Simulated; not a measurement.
Values are calculated unless marked as measured or tabulated.
Sb V, 47 electrons, occupied as [Ar] 3d10 4s2 4p4 4d10 5s1 6s2 (not the ground configuration).

Code: a radial shooting solver on a logarithmic mesh with Libxc functionals. Model: Dirac Kohn-Sham, PBEsol, spin-unpolarised, spherical densities, finite nucleus; open shells fill j = l - 1/2 first; Fermi nuclear charge, rms radius 4.6802 fm.

Energy parts (eV):
part                       energy
total                 -175990.751
kinetic                185708.267
electron-nucleus      -424158.280
Hartree                 66946.469
exchange-correlation    -4487.207

Orbitals (lengths in bohr, moments of r in powers of bohr; r(max) is where P^2 peaks):
orbital	occ.	eigenvalue (eV)	r(max)	<r^4>	<r^2>	small-component weight
1s1/2	2	-30348.03	0.01835	3.129e-06	0.001095	3.51e-02
2s1/2	2	-4682.096	0.1038	0.0005392	0.01768	7.46e-03
2p1/2	2	-4386.495	0.07983	0.0003462	0.01311	7.49e-03
2p3/2	4	-4134.748	0.08444	0.0004097	0.01441	7.14e-03
3s1/2	2	-978.5195	0.3002	0.02376	0.1248	2.18e-03
3p1/2	2	-857.5356	0.2865	0.02289	0.1196	2.12e-03
3p3/2	4	-811.0303	0.2969	0.02609	0.1279	2.03e-03
3d3/2	4	-597.0392	0.2423	0.02185	0.1090	1.91e-03
3d5/2	6	-587.3640	0.2453	0.02276	0.1114	1.88e-03
4s1/2	2	-219.2551	0.7182	0.6879	0.6853	6.21e-04
4p1/2	2	-177.6497	0.7389	0.8579	0.7543	5.64e-04
4p3/2	2	-168.5748	0.7624	0.9728	0.8035	5.36e-04
4d3/2	4	-101.4631	0.8192	1.791	1.046	4.13e-04
4d5/2	6	-100.0208	0.8273	1.862	1.067	4.06e-04
5s1/2	1	-62.5105	1.652	18.15	3.568	1.55e-04
6s1/2	2	-28.1224	3.455	248.0	13.60	5.49e-05

The highest occupied level is 6s1/2 at -28.122 eV. Summed over all electrons, <r^2> = 48.06 bohr^2, which gives a Langevin (diamagnetic) susceptibility term of -38.1 x 10^-6 cm^3/mol.

Timing: the run behind this needed 0.13 s (wall time) on one thread (processor not recorded).
